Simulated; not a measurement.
Values are calculated unless marked as measured or tabulated.
Species: the vanadium ion V2+. Configuration: [Ar] 3d3 (the NIST ground configuration). Code: a radial shooting solver on a logarithmic mesh with Libxc functionals. Model: non-relativistic Kohn-Sham, revTPSS, spin-unpolarised, spherical densities, point nucleus; meta-GGA in the generalised Kohn-Sham scheme.

Normalised radial functions P(r) = r R(r), r in bohr:

r	3s
0.003154	0.0692
0.004042	0.0869
0.005138	0.1076
0.006584	0.1332
0.008437	0.1633
0.01073	0.1964
0.01374	0.2335
0.01761	0.2713
0.02239	0.3043
0.02869	0.3279
0.03677	0.3311
0.04674	0.3028
0.0599	0.2281
0.07676	0.0978
0.09758	-0.0801
0.125	-0.2958
0.1602	-0.4933
0.2037	-0.5941
0.261	-0.5250
0.3345	-0.2373
0.4252	0.2120
0.5449	0.7167
0.6983	1.0689
0.8877	1.1299
1.138	0.9171
1.458	0.5767
1.853	0.2817
2.375	0.0975
3.043	0.0229
3.869	0.0036
4.957	0.0003

3s: eigenvalue -86.506 eV, 2 radial nodes at r = 0.0882, 0.383 bohr, <r> = 0.957 bohr, 90 % of the charge inside 1.43 bohr.

Time and hardware: the run behind this took 0.08 s of wall time on one thread (processor not recorded).
